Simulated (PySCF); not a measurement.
SMILES N#C[C@H]1COS(=O)(=O)C1, C₄H₅NO₃S

Molfile (atoms numbered from 1):
```
C4H5NO3S
     RDKit          3D

 14 14  0  0  0  0  0  0  0  0999 V2000
   -2.7410    1.1503   -1.3345 N   0  0  0  0  0  0  0  0  0  0  0  0
   -1.7068    0.9373   -0.9002 C   0  0  0  0  0  0  0  0  0  0  0  0
   -0.4040    0.6444   -0.3524 C   0  0  1  0  0  0  0  0  0  0  0  0
   -0.4854    0.3923    1.1807 C   0  0  0  0  0  0  0  0  0  0  0  0
    0.4807   -0.5591    1.5505 O   0  0  0  0  0  0  0  0  0  0  0  0
    1.4990   -0.8541    0.3271 S   0  0  0  0  0  6  0  0  0  0  0  0
    2.4479    0.2042    0.2112 O   0  0  0  0  0  0  0  0  0  0  0  0
    1.9657   -2.1891    0.4467 O   0  0  0  0  0  0  0  0  0  0  0  0
    0.2215   -0.6055   -0.9421 C   0  0  0  0  0  0  0  0  0  0  0  0
    0.2659    1.4905   -0.5442 H   0  0  0  0  0  0  0  0  0  0  0  0
   -0.3168    1.3227    1.7320 H   0  0  0  0  0  0  0  0  0  0  0  0
   -1.4665   -0.0138    1.4539 H   0  0  0  0  0  0  0  0  0  0  0  0
    0.6789   -0.4536   -1.9120 H   0  0  0  0  0  0  0  0  0  0  0  0
   -0.4396   -1.4670   -0.9387 H   0  0  0  0  0  0  0  0  0  0  0  0
  1  2  3  0
  2  3  1  0
  3  4  1  0
  4  5  1  0
  5  6  1  0
  6  7  2  0
  6  8  2  0
  6  9  1  0
  9  3  1  0
  3 10  1  1
  4 11  1  0
  4 12  1  0
  9 13  1  0
  9 14  1  0
M  END
```

Method: PySCF 2.14.0, GIAO B3LYP/pcSseg-1 magnetisability, rotational g tensor and spin-rotation constants, non-relativistic, gas phase. Geometry: GFN2-xTB.

(1) Give the nuclear spin-rotation constants along the inertial axes (H = +C I·J) beside the isotropic shieldings.

Results:

(1) Rotational constants 3.6517, 0.9375, 0.8957 GHz. A star marks the isotopologue with that one atom substituted, in its own axes.
| atom | isotope | Caa (kHz) | Cbb (kHz) | Ccc (kHz) | mean (kHz) | σ (ppm) |
| --- | --- | --- | --- | --- | --- | --- |
| N1 | 14N | 0.148 | 0.214 | 0.198 | 0.187 | -45.4 |
| H10 | 1H | -0.370 | -0.105 | 0.028 | -0.149 | 28.2 |
| H11 | 1H | -0.403 | -0.025 | -0.016 | -0.148 | 27.2 |
| H12 | 1H | -0.287 | -0.064 | -0.014 | -0.122 | 27.5 |
| H13 | 1H | -0.416 | 0.033 | -0.103 | -0.162 | 28.7 |
| H14 | 1H | -0.413 | -0.110 | 0.028 | -0.165 | 29.2 |
| C2 | 13C* | 0.097 | 0.423 | 0.381 | 0.300 | 62.4 |
| C3 | 13C* | 0.593 | 0.139 | 0.154 | 0.295 | 154.8 |
| C4 | 13C* | 0.630 | 0.237 | 0.222 | 0.363 | 112.7 |
| O5 | 17O* | -1.102 | -0.094 | -0.190 | -0.462 | 145.6 |
| S6 | 33S* | 1.610 | 0.427 | 0.327 | 0.788 | 145.6 |
| O7 | 17O* | -0.961 | -0.204 | -0.248 | -0.471 | 87.6 |
| O8 | 17O* | -1.009 | -0.228 | -0.193 | -0.477 | 97.0 |
| C9 | 13C* | 0.636 | 0.218 | 0.184 | 0.346 | 126.9 |

For the geometry as given, no vibrational averaging.

Cost: the PySCF run behind this (14 atoms in its input) took 57 s (wall time) on one thread of Arm Neoverse N1, with a peak memory of 0.81 GiB. The host was shared, so the time is rough.
